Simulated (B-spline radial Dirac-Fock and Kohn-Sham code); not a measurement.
## Widths and yields of inner-shell holes in At⁵⁺

System: At⁵⁺, [Xe] 4f14 5d10 6s2, inside a Watson sphere of charge -5 and radius 3 Å (a model of the Madelung potential; inside it an electron's potential energy is raised by 24.0 eV).

These are calculated numbers from a radial atomic solver; the model is one-electron (LDA, Dirac) transition rates at Dirac-Fock energies.

Partial widths are in eV. Coster-Kronig decay leaves a hole in the same principal shell; its rates are the weakest part of the model, often 1.5 to 2.5 times too large and more for N holes. Holes without an open Auger channel, or with an unreliable SCF state, are not listed.

```
hole  radiative   Auger  Coster-Kronig   total  fluorescence yield  lifetime (fs)
   K       65.8    1.82              0    67.7               0.973        0.00973
  L1       1.63    2.12           11.2    14.9               0.109         0.0441
  L2       2.84    3.02          0.795    6.65                   ?              ?
  L3       2.46    4.18              0    6.64               0.370         0.0992
  M1     0.0684    1.42           17.5    19.0             0.00360         0.0346
  M2     0.0773    1.51           11.8    13.4             0.00575         0.0490
  M3     0.0841    1.99           9.03    11.1             0.00758         0.0593
  M4      0.105    2.72          0.172    3.00              0.0350          0.220
  M5     0.0982    2.88              0    2.98              0.0330          0.221
  N1    0.00305   0.294           13.1    13.4            0.000227         0.0490
  N2    0.00452   0.297           12.6    12.9            0.000352         0.0512
  N3    0.00313   0.329           7.67    8.00            0.000391         0.0822
  N4    0.00258   0.462           6.30    6.77            0.000381         0.0973
  N5    0.00211   0.525           5.77    6.30            0.000336          0.104
  N6   4.23e-05  0.0908              0  0.0909            0.000466           7.24
  N7   3.89e-05  0.0871              0  0.0871            0.000446           7.56
```

Task: What are the fluorescence yield and the lifetime of the L2 hole?

Result: The yield is the radiative width over the total, 0.427, and the lifetime is ħ/Γ = 0.0990 fs.
